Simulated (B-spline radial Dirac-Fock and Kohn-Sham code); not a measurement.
## Photoemission from Mc at 1700 eV, detector at θ = 54.7°, φ = 0°

System: neutral moscovium in the configuration [Rn] 5f14 6d10 7s2 7p3 (predicted ground configuration). These are calculated numbers from a B-spline atomic structure program; the model is Dirac-Hartree-Slater photoionisation with a Latter tail; cross sections with all multipoles, angular parameters from the dipole term and its interference with E2. Thresholds are orbital energies of the model. For linearly polarised light dσ/dΩ = σ/(4π) [1 + β P₂(cos θ) + (δ + γ cos²θ) sin θ cos φ], with θ from the polarisation vector and φ the angle between the beam and the projection of the electron momentum on the plane normal to the polarisation. The dipole factor is 1 + βP₂ and the non-dipole term is the rest of the bracket. Open shells are filled statistically over j.

```csv
subshell,threshold (eV),σ (kb),β,γ,δ,dipole factor,non-dipole term,dσ/dΩ (kb/sr)
4f5/2,1181.7,648,0.46,-0.10,-0.019,1.000,-0.043,49.4
4f7/2,1139.6,829,0.53,-0.11,-0.016,1.000,-0.044,63.1
5s,908.3,11.2,-0.01,0.46,0.031,1.000,+0.151,1.03
5p1/2,795.6,6.05,-0.01,0.53,0.027,1.000,+0.166,0.561
5p3/2,532.3,45.9,0.57,0.38,0.042,1.001,+0.138,4.16
5d3/2,364.8,52.9,0.46,0.24,0.035,1.000,+0.094,4.61
5d5/2,328.0,83.5,1.10,0.25,0.011,1.001,+0.077,7.16
5f5/2,127.5,92.4,0.98,-0.03,0.015,1.001,+0.003,7.38
5f7/2,119.1,117,1.02,-0.05,0.020,1.001,+0.004,9.39
6s,183.9,3.35,0.26,0.66,0.019,1.000,+0.194,0.318
6p1/2,140.8,1.76,0.21,1.02,-0.043,1.000,+0.243,0.174
6p3/2,80.82,10.6,0.76,0.40,0.012,1.001,+0.119,0.943
6d3/2,29.34,8.39,0.63,0.22,0.008,1.001,+0.067,0.713
6d5/2,23.94,12.3,1.22,0.19,-0.002,1.001,+0.050,1.03
7s,21.17,0.557,0.32,0.68,0.016,1.000,+0.199,0.0532
7p1/2,10.99,0.110,0.27,1.06,-0.050,1.000,+0.249,0.0109
7p3/2,5.09,0.389,0.79,0.40,0.008,1.001,+0.115,0.0346
```
